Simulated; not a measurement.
N2O, triplet (typed; the unrestricted solution is spin-contaminated), at a GFN2-xTB geometry (a higher spin typed on purpose: for a closed-shell molecule this is an excited state); HF/6-311G** in the program.

Input for the program:
Input:
```yaml
crystal:
  periodic: [false, false, false]
  atoms:
    - {symbol: N, position_ang: [-1.11207951, 0.18770142, -0.08796653]}
    - {symbol: N, position_ang: [-0.06669695, -0.37241031, 0.09662560]}
    - {symbol: O, position_ang: [1.03142941, 0.16162027, -0.00757669]}
basis:
  gaussian:
    orbitals: 6-311G__.json
hamiltonian:
  xc: hf
magnetization: {spin_polarized: true, initial_magnetization: 2}
```
The basis file holds 6-311G** in the JSON format of the Basis Set Exchange.

It wrote (shortened):

```
Functional definition: HF
565 factors; their error is unknown
mean field evaluation 1: about -4995.1426 eV, gradient 2.0e1 eV
mean field evaluation 2: about -4996.6845 eV, gradient 1.3e1 eV
mean field evaluation 4: about -4997.5595 eV, gradient 2.0e0 eV
mean field evaluation 8: about -4997.6900 eV, gradient 3.5e-1 eV
mean field evaluation 16: about -4997.7491 eV, gradient 3.5e-1 eV
mean field evaluation 32: about -4997.6760 eV, gradient 2.6e-1 eV
mean field evaluation 64: about -4997.5027 eV, gradient 1.9e-5 eV
mean field -4997.76682953 eV, -183.6645433771 hartree, gradient 1.1e-5 eV, S^2 2.174320; 4 other end points of the search recorded, 0 dependent functions left out
reference -4997.76682953 eV, -183.6645433771 hartree; 12, 10 occupied and 42, 44 virtual orbitals, 565 factors
Total energy: -4997.76682953 eV, -183.6645433771 hartree
```
